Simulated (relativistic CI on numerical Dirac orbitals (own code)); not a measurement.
## Bh⁷⁺: computed level list

Computed by Dirac-Coulomb-Breit CI, KLI orbitals optimised for each configuration, QED by a radiative potential, unscaled Slater integrals (own radial code, finite nucleus).

Configurations in the expansion (outside the closed core [Xe] 4f14 5d10): 5f14 6s2 6p6, 5f14 6s2 6p5 6d, 5f13 6s2 6p6 6d, 5f13 6s2 6p6 7s, 5f14 6s2 6p5 6f, 5f13 6s2 6p6 5g, 5f14 6s2 6p5 7s, 5f14 6s 6p6 6d, 5f13 6s2 6p6 7p, 5f14 6s2 6p5 7p. Double excitations out of closed p, d and f shells are left out; levels of such configurations are missing from the list, as are those of other unlisted configurations, and high levels can miss mixing partners.

```
No.    Configuration  Term  J   E (eV)    %      Next component (%)  Landé g  Lifetime (s)
  1     5f14 6s2 6p6    1S  0   0.0000  100                                               
  2  5f14 6s2 6p5 6d   3P°  0  36.2595   98   2 5f13 6s2 6p6 6d 3P°                       
  3  5f14 6s2 6p5 6d   3P°  1  37.2843   76                  19 3D°    1.298      7.05e-08
  4  5f13 6s2 6p6 6d   3P°  2  37.6866   58                  15 3D°    1.372      4.20e-02
  5  5f14 6s2 6p5 6d   3F°  3  38.3873   46                  23 1F°    1.099      5.43e-01
  6  5f13 6s2 6p6 6d   3H°  5  39.0580   53                  41 1H°    1.029              
  7  5f14 6s2 6p5 6d   3D°  2  39.3753   42  19 5f13 6s2 6p6 6d 3P°    1.157      3.43e-02
  8  5f14 6s2 6p5 6d   3F°  4  39.4540   49  29 5f13 6s2 6p6 6d 3F°    1.198      1.58e-01
  9  5f13 6s2 6p6 6d   3D°  3  40.0144   40                  28 3F°    1.157      9.98e-02
 10  5f14 6s2 6p5 6d   3F°  4  40.6305   39  29 5f13 6s2 6p6 6d 3G°    1.101      4.28e-02
 11  5f14 6s2 6p5 6d   1D°  2  40.7644   35                  31 3P°    1.146      4.09e-03
 12  5f13 6s2 6p6 6d   3H°  6  41.5078  100                            1.166      1.09e-02
 13  5f13 6s2 6p6 6d   3P°  1  41.5300   51                  24 1P°    1.166      2.05e-07
 14  5f13 6s2 6p6 6d   1D°  2  42.1855   38                  16 3D°    1.099      6.45e-03
 15  5f14 6s2 6p5 6d   3D°  3  42.3795   41  17 5f13 6s2 6p6 6d 1F°    1.173              
 16  5f13 6s2 6p6 6d   3H°  4  42.7631   48                  42 3F°    1.030      3.02e-03
 17  5f13 6s2 6p6 6d   1P°  1  42.7725   37                  19 3D°    0.983      4.81e-10
 18  5f13 6s2 6p6 6d   3G°  5  42.8794   83                  17 1H°    1.166              
 19  5f13 6s2 6p6 6d   3D°  3  42.8799   31  26 5f14 6s2 6p5 6d 3D°    1.184              
 20  5f13 6s2 6p6 6d   1G°  4  43.1379   41                  37 3H°    0.978      4.62e-03
 21  5f13 6s2 6p6 6d   3F°  2  43.4884   48                  40 1D°    0.865      1.89e-03
 22  5f13 6s2 6p6 6d   3G°  3  44.3732   62                  34 1F°    0.848              
 23  5f13 6s2 6p6 6d   3P°  0  44.5922   98   2 5f14 6s2 6p5 6d 3P°               1.86e-03
 24  5f13 6s2 6p6 6d   3D°  1  45.5556   68                  28 3P°    0.802      1.57e-07
 25  5f13 6s2 6p6 6d   3H°  5  45.8364   47                  43 1H°    1.036      1.40e-03
 26  5f13 6s2 6p6 6d   3D°  2  46.1320   48                  38 3F°    0.980              
 27  5f13 6s2 6p6 6d   3F°  3  46.6974   46                  25 3G°    1.002      1.34e-03
 28  5f13 6s2 6p6 6d   3G°  4  46.9014   54                  33 1G°    1.039      1.55e-03
 29  5f14 6s2 6p5 7s   1P°  1  48.1865   46                  24 3P°    1.080      1.60e-10
 30  5f14 6s2 6p5 7s   3P°  2  48.3091   98   1 5f13 6s2 6p6 6d 3P°    1.495      4.00e-04
 31  5f13 6s2 6p6 7s   3F°  4  49.7932  100                            1.249      3.78e-04
 32  5f13 6s2 6p6 7s   1F°  3  49.9301   54                  46 3F°    1.037      4.04e-04
 33  5f13 6s2 6p6 6d   1P°  1  51.3868   23  22 5f14 6s2 6p5 6d 3D°    0.973      3.89e-12
 34  5f13 6s2 6p6 7s   3F°  2  53.7733  100                            0.664      3.13e-04
 35  5f13 6s2 6p6 7s   3F°  3  53.8886   54                  46 1F°    1.044      3.31e-04
 36  5f14 6s2 6p5 7p    3P  1  58.6162   48                   37 3S    1.563      8.11e-11
 37  5f14 6s2 6p5 7p    3D  2  58.8338   50                   34 1D    1.159      9.03e-11
 38  5f13 6s2 6p6 7p    3D  3  60.2755   60                   26 3F    1.217      7.90e-11
 39  5f13 6s2 6p6 7p    3G  4  60.3888   43                   34 1G    1.077      8.06e-11
 40  5f13 6s2 6p6 7p    3G  3  64.3193   77                   15 1F    0.817      8.03e-11
 41  5f13 6s2 6p6 7p    3F  2  64.5134   40                   33 1D    0.905      8.26e-11
 42  5f14 6s2 6p5 7p    3D  3  65.8225   96    2 5f13 6s2 6p6 7p 1F    1.323      4.61e-11
 43  5f14 6s2 6p5 7p    1P  1  65.9068   57                   32 3S    1.281      4.86e-11
 44  5f14 6s2 6p5 7p    3P  2  66.6093   67                   31 1D    1.337      5.15e-11
 45  5f13 6s2 6p6 7p    3G  5  67.5438  100                            1.199      4.56e-11
 46  5f13 6s2 6p6 7p    1D  2  67.6410   56                   40 3D    1.058      4.73e-11
 47  5f14 6s2 6p5 7p    1S  0  67.9215   63                   37 3P               6.89e-11
 48  5f13 6s2 6p6 7p    1F  3  67.9280   45                   35 3D    1.137      4.72e-11
 49  5f13 6s2 6p6 7p    3F  4  68.0815   73                   23 1G    1.184      4.63e-11
 50  5f14 6s2 6p5 6d   3F°  2  69.7389   72                  22 1D°    0.772      8.51e-07
 51  5f13 6s2 6p6 7p    3D  1  71.3332  100                            0.497      4.55e-11
 52  5f13 6s2 6p6 7p    3G  4  71.6689   53                   43 1G    1.036      4.61e-11
 53  5f13 6s2 6p6 7p    3F  2  71.8631   57                   33 3D    0.865      4.64e-11
 54  5f13 6s2 6p6 7p    3F  3  72.0617   51                   26 1F    1.000      4.64e-11
 55  5f14 6s2 6p5 6d   3P°  2  72.4953   43                  39 3D°    1.274      3.05e-07
 56  5f14 6s2 6p5 6d   3F°  3  73.0277   41                  35 1F°    1.112      4.59e-07
 57  5f14 6s2 6p5 6d   1P°  1  74.1463   49                  37 3D°    0.862      2.60e-12
 58  5f14 6s2 6p5 6f    3D  1  75.4797   99     1 5f14 6s 6p6 6d 3D    0.501              
 59  5f14 6s2 6p5 6f    3D  2  76.0275   78                   14 3F    1.085              
 60  5f14 6s2 6p5 6f    3G  5  76.3960  100                            1.200              
 61  5f14 6s2 6p5 6f    3G  4  76.4013   53                   45 1G    1.031              
 62  5f14 6s2 6p5 6f    3D  3  76.7281   45                   41 3F    1.184              
 63  5f14 6s2 6p5 6f    1F  3  77.0633   52                   25 3G    0.959              
 64  5f14 6s2 6p5 6f    3F  4  77.3094   72                   22 1G    1.183              
 65  5f14 6s2 6p5 6f    1D  2  77.3832   60                   40 3F    0.867              
 66  5f14 6s2 6p5 7s   3P°  0  79.9972  100                                       2.78e-07
 67  5f14 6s2 6p5 7s   3P°  1  80.2503   65                  35 1P°    1.328      3.81e-11
 68  5f14 6s2 6p5 7p    3D  1  90.5255   73                   23 1P    0.665      8.03e-11
 69  5f14 6s2 6p5 7p    3P  0  91.9849   63                   37 1S               8.35e-11
 70  5f13 6s2 6p6 5g   3P°  0  93.3093  100                                       6.38e-08
```

Energies count from the lowest computed level; ° marks odd parity; lifetimes are radiative, by E1, M1, E2, M2, E3 decay to levels of this space only; some are left blank where a channel outside the calculation adds to the decay or the decay crosses a small, uncertain gap.

The mean weight of the leading LS term, summed over parents, in these 70 levels is 62 %, and that of the leading jj configuration (from the same eigenvectors) 89 %, so jj coupling describes them better and the LS labels are nominal.

At this charge configurations can still be misplaced by up to about 7 % of their energy. Levels and lines within the n = 5 or 6 shells can be off by up to 10 % or somewhat more, and those that change n by about 2 %, since core polarisation is missing. Levels that differ in their count of f electrons can be misplaced by several ten thousand cm⁻¹, since the correlation energy of f electrons is missing or only estimated; rates across such gaps can be off by orders of magnitude.

LS names give the leading component of a level, which can be under half, so a name can repeat, a term be missing and a line seem to break the LS rules.

Timing: the calculation behind this needed 2.2 s (wall time) on one thread of Intel Xeon Platinum 8375C (Ice Lake). The host was shared with other jobs, which can slow a run.
